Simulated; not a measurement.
Cl III, configuration [Ne] 3s2 3p3. All-electron calculation, scalar-relativistic Kohn-Sham, r2SCAN, spin-polarised, spherical densities, finite nucleus; open shells are filled with parallel spins first; meta-GGA in the generalised Kohn-Sham scheme; Fermi nuclear charge, rms radius 3.3654 fm. Program: a radial shooting solver on a logarithmic mesh with Libxc functionals.

Unscreened Slater integrals over Kohn-Sham orbitals (hartree). They are taken over the spin-up orbitals. Empty in this configuration: 3d.

| integral | value |
|---|---|
| F0(3p,3p) | 0.56917 |
| F2(3p,3p) | 0.29116 |
| F0(3p,3s) | 0.59511 |
| G1(3p,3s) | 0.39910 |
| F0(3p,2p) | 0.76934 |
| F2(3p,2p) | 0.13576 |
| G0(3p,2p) | 0.054557 |
| G2(3p,2p) | 0.054625 |
| F0(3p,2s) | 0.75981 |
| G1(3p,2s) | 0.041854 |
| F0(3p,3d) | 0.49864 |
| F2(3p,3d) | 0.24243 |
| G1(3p,3d) | 0.30488 |
| G3(3p,3d) | 0.18419 |
| F0(3s,3s) | 0.62522 |
| F0(3s,2p) | 0.82702 |
| G1(3s,2p) | 0.062497 |
| F0(3s,2s) | 0.81931 |
| G0(3s,2s) | 0.050176 |
| F0(3s,3d) | 0.51688 |
| G2(3s,3d) | 0.22827 |
| F0(2p,2p) | 2.2614 |
| F2(2p,2p) | 1.0503 |
| F0(2p,2s) | 2.1341 |
| G1(2p,2s) | 1.2610 |
| F0(2p,3d) | 0.60918 |
| F2(2p,3d) | 0.081896 |
| G1(2p,3d) | 0.047225 |
| G3(2p,3d) | 0.026442 |
| F0(2s,2s) | 2.0502 |
| F0(2s,3d) | 0.60861 |
| G2(2s,3d) | 0.038737 |
| F0(3d,3d) | 0.44824 |
| F2(3d,3d) | 0.21818 |
| F4(3d,3d) | 0.13820 |

Derived for the open shells (J is the average intra-shell exchange parameter used in DFT+U). 3p: J = F2/5 = 0.05823 hartree.

Run time: the calculation behind this took 0.18 s of wall time on one thread (processor not recorded).
